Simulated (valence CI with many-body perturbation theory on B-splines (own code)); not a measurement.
Hyperfine factors and g values of Fl⁴¹⁺

Computed by relativistic CI+MBPT: five valence electrons over a frozen Dirac-Fock core [Xe] 4f14, radial functions for each j: 7 s, 7 p, 8 d, 6 f, 4 g, 1 h, with the one-electron correlation potential Σ1 (screened to all orders), the two-electron term Σ2, the three-electron term Σ3, Breit, model QED; selected single and double excitations, second order for the rest (own B-spline code, finite nucleus).

The last digits are not significant, and no measured levels were compared; by estimate large intervals hold to a few tenths of a per cent, small ones and those within an open d or f shell to about a per cent. The list stops below the first excitations out of the core. Only levels of the ground parity were solved; by the run's estimate the other parity begins above the list, which can be wrong where configurations are misplaced. The start configuration was taken from a lighter ion of the sequence.

A/g_I is the dipole constant over the nuclear g factor μ/I (μ in nuclear magnetons, uniformly magnetised nucleus), B/Q the quadrupole constant per barn. Both hold the static response of the core; the bare values leave it out. Large factors of s and p1/2 electrons are usually good to 5 to 10 %; those of open d and f shells near neutrality can be off by tens of per cent, and small factors of p3/2, d and f electrons come from cancelling terms and can be off by a factor of two or in sign, in half-filled shells by more. B is blank for J = 1/2, where it vanishes, and for nearly pure S terms. Energies count from the lowest level.

Levels are named by their leading jj configuration (3d3/2^4 stands for four electrons in 3d with j = 3/2), which in mixed levels can hold well under half, so a name can repeat and another be missing. Letters in brackets count levels of one name in rising energy.

| Level | E (eV) | g | A/g_I (MHz) | A/g_I bare | B/Q (MHz/b) | B/Q bare |
| --- | --- | --- | --- | --- | --- | --- |
| (5d3/2^4 5d5/2) J=5/2 | 0.00 | 1.236 | 9480 | 14200 | 32800 | 29000 |
| (5d3/2^3 5d5/2^2) J=5/2 [a] | 39.51 | 1.327 | 2160 | 7170 | 9310 | 7800 |
| (5d3/2^3 5d5/2^2) J=7/2 [a] | 43.30 | 1.176 | 12200 | 15700 | 41600 | 38100 |
| (5d3/2^3 5d5/2^2) J=3/2 [a] | 43.84 | 1.121 | 18100 | 22100 | 30600 | 27900 |
| (5d3/2^3 5d5/2^2) J=11/2 | 44.28 | 1.096 | 18700 | 21900 | -9060 | -9780 |
| (5d3/2^3 5d5/2^2) J=9/2 | 45.79 | 1.133 | 15800 | 19200 | 38400 | 34800 |
| (5d3/2^3 5d5/2^2) J=5/2 [b] | 46.98 | 1.123 | 16700 | 20100 | -3620 | -3040 |
| (5d3/2^3 5d5/2^2) J=7/2 [b] | 48.31 | 1.058 | 21600 | 24600 | -46700 | -42800 |
| (5d3/2^3 5d5/2^2) J=1/2 | 48.41 | 1.709 | -22300 | -13300 |  |  |
| (5d3/2^3 5d5/2^2) J=3/2 [b] | 54.40 | 0.812 | 38600 | 39400 | -43900 | -40300 |
| (5d3/2^2 5d5/2^3) J=5/2 [a] | 82.36 | 1.349 | -929 | 3610 | 1100 | 1020 |
| (5d3/2^2 5d5/2^3) J=7/2 [a] | 85.46 | 1.214 | 9650 | 13500 | -357 | -324 |
| (5d3/2^2 5d5/2^3) J=11/2 | 86.10 | 1.099 | 18100 | 21100 | 142 | 157 |
| (5d3/2^2 5d5/2^3) J=9/2 [a] | 86.50 | 1.147 | 14600 | 18000 | -2000 | -1840 |
| (5d3/2^2 5d5/2^3) J=1/2 [a] | 87.64 | 0.416 | 69100 | 67800 |  |  |
| (5d3/2^2 5d5/2^3) J=13/2 | 88.21 | 1.073 | 20100 | 23000 | -67.4 | -23.5 |
| (5d3/2^2 5d5/2^3) J=3/2 [a] | 88.46 | 1.161 | 13800 | 17400 | -181 | -275 |
| (5d3/2^2 5d5/2^3) J=5/2 [b] | 88.68 | 1.020 | 23800 | 26400 | -2360 | -2040 |
| (5d3/2^2 5d5/2^3) J=9/2 [b] | 90.86 | 1.108 | 17500 | 20600 | 578 | 547 |
| (5d3/2^2 5d5/2^3) J=7/2 [b] | 91.45 | 0.988 | 26300 | 28700 | -888 | -755 |
| (5d3/2^2 5d5/2^3) J=5/2 [c] | 91.81 | 1.057 | 21200 | 24000 | 1650 | 1390 |
| (5d3/2^2 5d5/2^3) J=3/2 [b] | 91.84 | 0.871 | 34700 | 36200 | 2290 | 2200 |
| (5d3/2^2 5d5/2^3) J=1/2 [b] | 93.89 | 1.740 | -28400 | -20600 |  |  |
| (5d3/2^2 5d5/2^3) J=7/2 [c] | 94.33 | 1.032 | 23200 | 25800 | 323 | 249 |
| (5d3/2^2 5d5/2^3) J=9/2 [c] | 97.09 | 1.105 | 17700 | 20800 | 5350 | 5080 |
| (5d3/2^2 5d5/2^3) J=3/2 [c] | 101.35 | 1.183 | 12000 | 15700 | -4540 | -4220 |
| (5d3/2^2 5d5/2^3) J=5/2 [d] | 103.08 | 1.181 | 12100 | 15800 | 4170 | 3990 |
| (5d3/2 5d5/2^4) J=5/2 [a] | 129.21 | 1.269 | 4450 | 8190 | -10900 | -9380 |
| (5d3/2 5d5/2^4) J=7/2 | 132.47 | 1.185 | 11800 | 15500 | -43800 | -40100 |
| (5d3/2 5d5/2^4) J=3/2 | 133.15 | 1.037 | 21200 | 23100 | -31400 | -28700 |
| (5d3/2 5d5/2^4) J=11/2 | 133.48 | 1.080 | 19300 | 22200 | 8780 | 9560 |
| (5d3/2 5d5/2^4) J=9/2 | 135.24 | 1.122 | 16300 | 19400 | -42000 | -38300 |
| (5d3/2 5d5/2^4) J=5/2 [b] | 136.63 | 1.113 | 16900 | 19900 | 6040 | 5390 |

The calculation behind this took 5.2 min on one thread of Arm Neoverse V1. The host was shared with other jobs.
